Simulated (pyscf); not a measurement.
Elementary routes open to C₂HO (SMILES [C]1=CO1) [doublet] in the gas phase (doublet surface):
A. •HC=C=O (SMILES [CH]=C=O) (C–H, C–O broken; C–H formed)
B. •HC=C=O (SMILES [CH]=C=O) (C–O broken; none formed)

Structures and frequencies: ωB97X-D3(BJ)/def2-SVP in PySCF.

### Question
Rank the routes by free-energy barrier at 600 K, lowest first, for ωB97M-D3(BJ)/def2-TZVP energies (ideal gas, 1 atm, RRHO with modes under 100 cm⁻¹ raised to 100, one conformer, R ln 2 for chiral ones without a mode under 150 cm⁻¹).

### Answer
A (9.8 kcal/mol), B (23.1 kcal/mol)

Route A is the fastest of these, ahead of the next by 13.3 kcal/mol. Both routes give the same product (ΔG = -51.3 kcal/mol), so only the barriers tell them apart. At 1200 K A is still the fastest. Only these routes are compared; each barrier is that of the saddle found, and lower ones may exist.
